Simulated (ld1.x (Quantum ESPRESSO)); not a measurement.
Fr: RRKJ pseudisation with PBEsol, scalar-relativistic reference atom.

* Element: Fr
* Generator: ld1.x (Quantum ESPRESSO) 7.5
* Type: norm-conserving RRKJ (Kleinman–Bylander form)
* Functional: PBEsol
* Relativity: scalar-relativistic
* Frozen core: [Xe] 4f14 5d10
* Valence charge: 9
* Reference configuration: 6s2 6p6 7s1 7p0
* Partial waves: 6s (bound): rc 3.15 bohr; 6p (bound): rc 1.95 bohr; 6d channel at 0.05 Ry: rc 3.40 bohr
* Local potential: the d channel
* Core correction: none

Occupied shells without a wave of their own: 7s. They enter only through the test configuration that unscreens the potential.

Task: Is a potential produced?

Result: No. ld1.x (Quantum ESPRESSO) 7.5 stopped with "compute_phi: phi has nodes before r_c": the RRKJ expansion in Bessel functions gave a pseudo-wave with a node inside its radius. Before that it printed "This function has    1 nodes for 0 < r <    1.933".

Run time: the run behind this lasted 1.1 s of wall time on one thread (processor not recorded).
